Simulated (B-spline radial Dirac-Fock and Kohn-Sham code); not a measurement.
# Core-hole lifetimes of Bk⁶⁺

System: berkelium as Bk⁶⁺, [Rn] 5f5.

The computed values come from an atomic code on a B-spline grid: one-electron (LDA, Dirac) transition rates at Dirac-Fock energies.

Partial widths are in eV. Coster-Kronig decay leaves a hole in the same principal shell; its rates are the weakest part of the model, often 1.5 to 2.5 times too large and more for N holes. Holes without an open Auger channel, or with an unreliable SCF state, are not listed.

```tsv
hole	radiative	Auger	Coster-Kronig	total	fluorescence yield	lifetime (fs)
1s	112	2.27	0	115	0.980	0.00575
2s	3.24	2.32	11.5	17.0	0.190	0.0386
2p1/2	5.53	3.15	2.51	11.2	0.494	0.0588
2p3/2	4.59	4.88	0	9.47	0.484	0.0695
3s	0.162	1.78	17.9	19.8	0.00821	0.0332
3p1/2	0.172	1.88	13.5	15.5	0.0111	0.0424
3p3/2	0.194	2.74	8.38	11.3	0.0172	0.0582
3d3/2	0.256	3.75	0.114	4.12	0.0622	0.160
3d5/2	0.235	4.03	0	4.27	0.0551	0.154
4s	0.0106	0.533	10.4	11.0	0.000965	0.0599
4p1/2	0.0126	0.578	8.82	9.41	0.00134	0.0699
4p3/2	0.00885	0.666	6.99	7.67	0.00115	0.0858
4d3/2	0.00576	0.781	4.44	5.23	0.00110	0.126
4d5/2	0.00439	0.884	4.76	5.65	0.000777	0.116
4f5/2	0.000209	0.378	0	0.378	?	?
4f7/2	0.000187	0.435	0	0.435	0.000431	1.51
```

**Question.** What are the fluorescence yield and the lifetime of the 4f5/2 hole?

**Answer.** The yield is the radiative width over the total, 0.000552, and the lifetime is ħ/Γ = 1.74 fs.
